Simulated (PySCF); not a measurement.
**MAt for M along the second period**

PBE0 with double-zeta basis sets in PySCF, for the lowest determinant that a PBE0 search found; no spin–orbit coupling. De refers to high-spin ground-configuration atoms. A positive dipole means M(−)At(+).

```
 M               basis  state (unpaired electrons)  Re (Å)  ωe (cm⁻¹)  De (eV)  μ (D)
Li  cc-pVDZ/cc-pVDZ-PP      singlet (closed shell)   2.501        464     3.38  -6.89
Be  cc-pVDZ/cc-pVDZ-PP               doublet (σ ↑)   2.282        572     2.58  -0.34
 B            def2-SVP      singlet (closed shell)   2.232        549     3.44   1.51
 C            def2-SVP               doublet (π ↑)   2.148        592     2.63   2.01
 N            def2-SVP              triplet (π ↑↑)   2.116        553     1.59   1.92
 O            def2-SVP               doublet (π ↑)   2.037        590     1.89   2.76
 F            def2-SVP      singlet (closed shell)   2.037        590     2.53   2.80
```

The shortest bond is that of AtF (2.037 Å), the longest that of LiAt (2.501 Å).

The rows differ in basis set, which adds steps of its own.

The state changes along the series, so neighbouring rows are not always alike in their bonding.

Spin–orbit coupling is left out, which matters for elements this heavy, above all for dissociation energies. States were picked by a PBE0 search and need not be the measured ground states.
